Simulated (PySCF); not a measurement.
Deuteron quadrupole couplings in `C=C1C[C@@](C#N)(C(F)F)[SiH2]1`

Species: C6H7F2NSi.
Cartesian coordinates in Å at the GFN2-xTB level; atoms count from 1:
```
atom  x, y, z in Å
C1     2.7404    0.2942    0.0556
C2     1.4289    0.2420   -0.1070
C3     0.5156   -0.9470    0.1061
C4    -0.8421   -0.2683   -0.2069
C5    -1.5299   -0.8680   -1.2999
N6    -2.0495   -1.3343   -2.2080
C7    -1.7538   -0.1908    0.9997
F8    -1.1019    0.3773    2.0490
F9    -2.8178    0.6128    0.7551
Si10   0.0455    1.4341   -0.6043
H11    3.3131   -0.5651    0.3709
H12    3.2956    1.1998   -0.1201
H13    0.5590   -1.3321    1.1264
H14    0.7325   -1.7686   -0.5788
H15   -2.1403   -1.1662    1.3397
H16   -0.0742    1.8003   -2.0109
H17   -0.3280    2.4920    0.3234
```

Level: PBE0/pcSseg-1 (PySCF, non-relativistic); Q(2H) = 0.00286 b; rigid geometry, the same for H and D, with no vibrational averaging.

Task: Rank these positions by the coupling χzz of a deuteron there, largest first.
A. H13 (methylene hydrogen)
B. H17 (Si–H hydrogen)
C. H12 (vinylic hydrogen)
D. H15 (methine hydrogen)
E. H11 (vinylic hydrogen)

Result: C (226 kHz), E (222 kHz), A (203 kHz), D (177 kHz), B (111 kHz).

Task: Give the electric field gradient Vzz (the principal value of largest size), its asymmetry and the 2H coupling at each hydrogen.

Result: 
```
atom  bonded to  bond length (Å)  Vzz (au)     η  χzz (kHz)
 H11         C1            1.080    0.3302  0.04        222
 H12         C1            1.077    0.3364  0.04        226
 H13         C3            1.091    0.3028  0.05        203
 H14         C3            1.092    0.3007  0.04        202
 H15         C7            1.103    0.2633  0.03        177
 H16       Si10            1.458    0.1635  0.01        110
 H17       Si10            1.456    0.1657  0.02        111
```

Task: Average by the element that carries the hydrogen.

Result: on C: 206 kHz over 5 positions, mean bond length 1.088 Å; on Si: 111 kHz over 2 positions, mean bond length 1.457 Å.

Task: How does χzz go with the bond length over the 5 C–H bonds?

Result: A straight-line fit has a slope of -18.4 kHz for each 0.01 Å, with a correlation coefficient of -0.99, over lengths from 1.077 to 1.103 Å. The longer bonds have the smaller couplings here.

Isolated species at its GFN2-xTB geometry (one conformer only). GFN2-xTB bond lengths can be off by several hundredths of an ångström, more for odd bonds, and the gradients follow them. With so small a basis the couplings can be 20 % off.

Time and hardware: the PBE0/pcSseg-1 NMR shielding run behind this (17 atoms in its input) took 77 s of wall time on one thread of Arm Neoverse N1, with a peak memory of 0.94 GiB. The host was shared with other jobs.
